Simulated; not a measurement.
All-electron atom: U2+ in [Hg] 5f4 6p5.5 7p0.5 (fractional occupations, a model configuration).

Method: Dirac Kohn-Sham, BLYP, spin-unpolarised, spherical densities, point nucleus; open shells fill j = l - 1/2 first; computed with a radial shooting solver on a logarithmic mesh with Libxc functionals.

Energy parts (eV):
total: -764182.64
kinetic: 937960.31
electron-nucleus: -1973083.32
Hartree: 283996.42
exchange-correlation: -13056.05

Orbitals (lengths in bohr, moments of r in powers of bohr; <r^-3> diverges for s and p1/2; r(90%) holds 90 % of the orbital's charge):
orbital  occ.  eigenvalue (eV)      <r^2>      <r>  r(90%)  <r^-3>
1s1/2       2        -115855.8  0.0002613  0.01364  0.0253       -
2s1/2       2        -21644.78   0.003851  0.05648  0.0894       -
2p1/2       2        -20866.62   0.002656  0.04575  0.0775       -
2p3/2       4        -17035.75   0.003821  0.05599  0.0910   35340
3s1/2       2        -5470.576    0.02492   0.1471   0.217       -
3p1/2       2        -5118.092    0.02240   0.1382   0.209       -
3p3/2       4        -4235.391    0.02853   0.1566   0.235    8764
3d3/2       4        -3679.422    0.02141   0.1351   0.210    1560
3d5/2       6        -3500.442    0.02304   0.1405   0.217    1200
4s1/2       2        -1401.102     0.1157   0.3199   0.458       -
4p1/2       2        -1242.544     0.1155   0.3183   0.462       -
4p3/2       4        -1012.426     0.1431   0.3549   0.513    2310
4d3/2       4        -760.5537     0.1426   0.3517   0.521   385.5
4d5/2       6        -718.2666     0.1513   0.3626   0.537   288.7
4f5/2       6        -387.2500     0.1453   0.3521   0.546   71.14
4f7/2       8        -376.2376     0.1497   0.3575   0.554   66.58
5s1/2       2        -319.1185     0.4987   0.6678   0.943       -
5p1/2       2        -257.7029     0.5430   0.6953   0.990       -
5p3/2       4        -203.3464     0.6745   0.7751    1.10   543.0
5d3/2       4        -113.8645     0.8624   0.8710    1.27   74.35
5d5/2       6        -105.8582     0.9202   0.8997    1.31   54.83
6s1/2       2         -59.6487      2.460    1.484    2.11       -
6p1/2       2         -42.1760      3.106    1.663    2.39       -
6p3/2     3.5         -33.4984      4.049    1.898    2.74   83.19
5f5/2       4         -15.3594      2.812    1.502    2.47   5.408
5f7/2       0         -14.5754      3.010    1.551    2.56   4.880
7p1/2     0.5         -11.4566      19.47    4.182    5.95       -
7p3/2       0         -10.1509      23.92    4.637    6.57   13.29

The highest occupied level is 7p1/2 at -11.457 eV. The configuration is held as typed, so some empty levels lie below it. Summed over all electrons, <r^2> = 65.08 bohr^2, which gives a Langevin (diamagnetic) susceptibility term of -51.5 x 10^-6 cm^3/mol. The density falls to 0.001 e/bohr^3 at r = 4.25 bohr.

The calculation behind this took 0.3 s of wall time on one thread (processor not recorded).
